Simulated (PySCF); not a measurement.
# Correlation energy of Rn (radon, neutral)

[Rn], closed-shell 1S. Calculation: PySCF 2.14, in def2-SVP with the def2 core potential (60 electrons) (6s5p3d2f, 50 functions); scalar relativity through the core potential. Frozen: 5s2 5p6 5d10; 8 electrons correlated.

MP2 pair energies summed by pair of shells (mhartree):

```json
{"pair": "6p-6p", "energy": "-93.63", "share (%)": "72.9"}
{"pair": "6s-6p", "energy": "-29.76", "share (%)": "23.2"}
{"pair": "6s-6s", "energy": "-5.07", "share (%)": "3.9"}
```

Total MP2 correlation energy: -128.46 mhartree.

Same-spin part -31.80 and opposite-spin part -96.67 mhartree; SCS-MP2 scales them by 1/3 and 6/5 to -126.60 mhartree.

```tsv
level	correlation energy (mhartree)
CCSD	-142.17
(T)	-4.18
CCSD(T)	-146.35
```

Diagnostics: T1 = 0.0037, D1 = 0.0082, largest double amplitude 0.043.

Cost of the coupled-cluster step: 0.43 s of wall time on 1 thread of Neoverse-V1 (shared host), for 8 correlated electrons.

Iterations:

```
CC2 = 0
CCSD nocc = 4, nmo = 41
frozen orbitals [0, 1, 2, 3, 4, 5, 6, 7, 8]
max_cycle = 100
direct = 0
conv_tol = 1e-08
conv_tol_normt = 1e-06
diis_space = 8
diis_start_cycle = 0
Init t2, MP2 energy = -287.671442406974  E_corr(MP2) -0.128463323092766
Init E_corr(CCSD) = -0.128463323093848
cycle = 1  E_corr(CCSD) = -0.139217894635886  dE = -0.0107545715  norm(t1,t2) = 0.0241823
cycle = 2  E_corr(CCSD) = -0.141494504384149  dE = -0.00227660975  norm(t1,t2) = 0.00654487
cycle = 3  E_corr(CCSD) = -0.142181090897407  dE = -0.000686586513  norm(t1,t2) = 0.00206504
cycle = 4  E_corr(CCSD) = -0.142175897063594  dE = 5.19383381e-06  norm(t1,t2) = 0.000225533
cycle = 5  E_corr(CCSD) = -0.142169072220381  dE = 6.82484321e-06  norm(t1,t2) = 4.36415e-05
cycle = 6  E_corr(CCSD) = -0.142169822495013  dE = -7.50274632e-07  norm(t1,t2) = 6.4196e-06
cycle = 7  E_corr(CCSD) = -0.142169862421099  dE = -3.99260864e-08  norm(t1,t2) = 7.72834e-07
cycle = 8  E_corr(CCSD) = -0.142169846854855  dE = 1.55662443e-08  norm(t1,t2) = 1.05738e-07
cycle = 9  E_corr(CCSD) = -0.142169847284264  dE = -4.29409064e-10  norm(t1,t2) = 1.59159e-08
CCSD converged
E(CCSD) = -287.6851489311657  E_corr = -0.1421698472842637
CCSD(T) correction = -0.00417606315492439
```
